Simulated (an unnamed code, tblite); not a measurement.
Removing and adding an electron: V(CO)6 (VC₆O₆). Charge 0, multiplicity 2. Geometry: PBE-D4/def2-SVP. The unnamed code, gas phase; energy differences of separate SCF runs; the oxidised species was run as a singlet alone; the reduced species was run as a singlet alone.

```tsv
atom	x (Å)	y (Å)	z (Å)
V1	-0.001	-0.001	-0.002
C2	-0.998	0.234	-1.706
O3	-1.568	0.379	-2.703
C4	0.995	-0.230	1.703
O5	1.565	-0.367	2.702
C6	-0.799	-1.778	0.395
O7	-1.251	-2.817	0.632
C8	0.802	1.775	-0.393
O9	1.258	2.814	-0.624
C10	-1.337	0.998	1.080
O11	-2.107	1.585	1.714
C12	1.335	-1.001	-1.083
O13	2.105	-1.589	-1.716
```

The xTB rows come from tblite.

**Question.** Estimate orbital energies and vertical ionisation energies and electron affinities at: GFN1-xTB; GFN2-xTB; PBE-D4/def2-TZVP; r2SCAN-D4/def2-TZVP; PBE0-D4/def2-TZVP.

**Answer.** 
| level | −HOMO (eV) | vertical IE (eV) | −LUMO (eV) | vertical EA (eV) | HOMO–LUMO gap (eV) | IE − EA (eV) |
| --- | --- | --- | --- | --- | --- | --- |
| GFN1-xTB | – | 14.08 | – | 8.76 | – | 5.32 |
| GFN2-xTB | – | 12.52 | – | 7.23 | – | 5.29 |
| PBE-D4/def2-TZVP | 6.03 | – | 5.46 | 3.13 | 0.57 | – |
| r2SCAN-D4/def2-TZVP | 6.21 | – | 5.34 | 3.10 | 0.87 | – |
| PBE0-D4/def2-TZVP | 6.94 | – | 4.32 | 2.91 | 2.62 | – |

Run but left out: PBE-D4/def2-TZVP (charge +1 singlet: an occupied level 0.07 eV above an empty one); r2SCAN-D4/def2-TZVP, PBE0-D4/def2-TZVP (charge +1 singlet: restricted singlet whose occupied levels cross empty ones at other levels, untested at these). At PBE0-D4/def2-TZVP the highest occupied level of the doublet has β spin (-6.63 eV), and emptying it gives a triplet, which wasn't run; the ionisation energy to the singlet shown is then probably not the lowest one.  HOMO and LUMO are the levels of the spin that leaves or enters (xTB has no such levels and no spin-polarisation term). Other spin states of the ions may lie lower, which would lower the ionisation energy or raise the affinity. Raw xTB energy differences between charge states are shifted by several eV; the methods need an empirical correction for them. Sets without diffuse functions give affinities that are too small.

Wall-clock times with 13 atoms in the input: PBE-D4/def2-TZVP single point in the unnamed code (2 runs), 6 to 13 s each on 4 threads; r2SCAN-D4/def2-TZVP single point in the unnamed code (2 runs), 10 to 26 s each on 4 threads; PBE0-D4/def2-TZVP single point in the unnamed code (2 runs), 14 to 43 s each on 4 threads. They ran on Intel Xeon Platinum 8375C. Each time covers all that its run computed. The hosts were shared, so the times are rough. The unnamed code was a development build.
